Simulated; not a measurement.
All-electron atom: the radium ion Ra45+ in [Kr] 4d5 5s2 (not the ground configuration). Calculated with a radial shooting solver on a logarithmic mesh with Libxc functionals: Dirac Kohn-Sham, PBEsol, spin-unpolarised, spherical densities, finite nucleus; open shells fill j = l - 1/2 first; Fermi nuclear charge, rms radius 5.7211 fm.

Normalised radial functions P(r) = r R(r) (large component), r in bohr:

```
   r/bohr * 3d5/2, o 4p1/2, + 4p3/2 (the largest magnitude, 2.7, reaches the edge; | marks zero, & curves that meet)
0.0005693                             &
0.0007354                             &
0.0009424                             &
 0.001217                             &o
 0.001572                             &o
 0.002031                             &o
 0.002603                             &o
 0.003362                             *+o
 0.004343                             *+o
  0.00561                             *+ o
  0.00719                             * + o
 0.009287                             *  + o
    0.012                             |*  + o
   0.0155                             |*   + o
  0.01986                             | *    + o
  0.02565                             |  *    +o
  0.03314                             |     *  &
   0.0428                             |     o +*
  0.05485                             |o  +         *
  0.07085                       o   + |                  *
  0.09153                 o  +        |                        *
   0.1182                &            |                          *
   0.1515                   +   o     |                        *
   0.1957                             |+    o            *
   0.2528                             |          *  +   o
   0.3266                             |    *              +o
   0.4185                             |*             o +
   0.5406                             *     o +
   0.6983                             * &
    0.902                             &
    1.156                             &
    1.493                             &
```

3d5/2: eigenvalue -5176.8 eV, 0 radial nodes, <r> = 0.146 bohr, 90 % of the charge inside 0.225 bohr. 4p1/2: eigenvalue -2902.5 eV, 2 radial nodes at r = 0.0571, 0.173 bohr, <r> = 0.314 bohr, 90 % of the charge inside 0.451 bohr. 4p3/2: eigenvalue -2676.2 eV, 2 radial nodes at r = 0.0664, 0.192 bohr, <r> = 0.340 bohr, 90 % of the charge inside 0.485 bohr.

Run time: the run behind this took 0.14 s on one thread (processor not recorded).
